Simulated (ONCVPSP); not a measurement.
# Building the ONCV potential for Pb (LDA (Perdew-Wang 92), fully relativistic).

ONCVPSP 4.0.1 input, shortened (lines: element, Z, core and valence counts, functional; n l f; lmax; l rc ep ncon nbas qcut; lloc lpopt rc5 dvloc0; l nproj debl; icmod fcfact rcfact), LDA (Perdew-Wang 92), fully relativistic:

```
  Pb 82.00   12    3  -001012      upf
    1    0    2.00
    2    0    2.00
    2    1    6.00
    3    0    2.00
    3    1    6.00
    3    2   10.00
    4    0    2.00
    4    1    6.00
    4    2   10.00
    4    3   14.00
    5    0    2.00
    5    1    6.00
    5    2   10.00
    6    0    2.00
    6    1    1.00
    2
    0    1.50    0.00    4    8    5.30
    1    2.45    0.00    4    7    3.40
    2    1.85    0.00    3    8    9.70
    4    5    0.95    0.00
    0    2    1.40
    1    2    2.10
    2    2    3.50
    3    5.50    1.15
```

Open shells are filled in proportion to 2j + 1.

**Question.** Does this generation succeed?

**Answer.** No. ONCVPSP 4.0.1 stopped with "optimize: ERROR ps0norm > uunorm, code will stop": the continuity conditions at rc already need more norm inside rc than the all-electron wave has, so norm conservation cannot be met. It happened in the s channel.

Timing: the ONCVPSP run behind this lasted 0.32 s of wall time on one thread (processor not recorded).
